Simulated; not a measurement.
`BN([SiH3])[SiH2]C` + `OC(F)Cl` → `BOC(F)Cl` + `C[SiH2]N[SiH3]`  (ligand exchange at a B–N bond)

Gas-phase electronic energies from the program, PBE0-D4/def2-TZVP geometries. CBS: MP2 limit from def2 TZ/QZ plus the TZ coupled-cluster correction, frozen cores. Functionals use def2-TZVPP. B3LYP here is the variant with VWN-RPA as its local correlation; programs differ in this. HSE06 is defined as in plane-wave codes. Each species was taken in one conformer, which may not be the lowest.

CCSD(T)/CBS gives +1.0 kcal/mol.

**Question.** Another level gave -0.8 kcal/mol. Which?
A. HSE06/def2-TZVPP
B. HF/def2-TZVPP
C. revPBE-D4/def2-TZVPP
D. B3LYP/def2-TZVPP

**Answer.** D. B3LYP -0.8, HSE06 1.1, HF/def2-TZVPP -2.6, revPBE-D4 2.8 kcal/mol.

Largest T1 diagnostic among the species: 0.013.

In def2-TZVPP, CCSD(T) changes the Hartree–Fock value by +3.5 kcal/mol (the triples alone add +0.6 kcal/mol) and MP2 changes it by +3.9 kcal/mol. Leaving LDA and LC-ωPBE aside and taking each functional with its dispersion term where it has one, the values, not all of them listed here, spread over 2.9 kcal/mol, from B2PLYP to revPBE-D4. LDA lies +1.1 kcal/mol from PBE without D4.

CCSD(T)/CBS has its own doubt, a few kJ/mol and more with outer-core shells, so smaller differences from it don't rank the levels.

Wall times of runs on species here: PBE0-D4/def2-TZVP vibrational analysis (4 runs), 47 s to 2.7 min each. They ran on 2 to 4 threads of various AMD EPYC, Arm Neoverse and Intel Xeon processors, plus one NVIDIA H100 GPU for one of the runs. Shared hosts and GPUs; development build.
